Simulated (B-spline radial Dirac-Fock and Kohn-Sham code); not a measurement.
Auger decay of the 4f7/2 hole in Fr⁴⁺

System: Fr⁴⁺, [Xe] 4f14 5d10 6s2 6p3.

Method: independent-particle radiative and Coulomb Auger rates from relativistic LDA hole-state orbitals, with Dirac-Fock energies. Computed with an atomic code on a B-spline grid. Kinetic energies are configuration averages from the vacuum level; the two-hole energies are estimated from single-hole states.

```
transition  kinetic energy (eV)  width (meV)  share (%)
   N7-O3P1                20.71         5.51        7.4
   N7-O3P2                36.99         1.01        1.3
   N7-O3P3                43.64         3.79        5.1
   N7-O4O4                62.91         1.89        2.5
   N7-O4O5                67.86         23.8       31.9
   N7-O5O5                73.22         26.3       35.3
   N7-O5P1                110.4         2.13        2.9
   N7-O5P2                126.5         1.08        1.5
   N7-O4P3                128.0         2.17        2.9
   N7-O5P3                133.1         4.98        6.7
```

The listed channels hold 98 % of the non-radiative rate. Summed by principal shells, of 0.0745 eV in all: NOO 69.8 %, NOP 29.7 %, NPP 0.4 %.
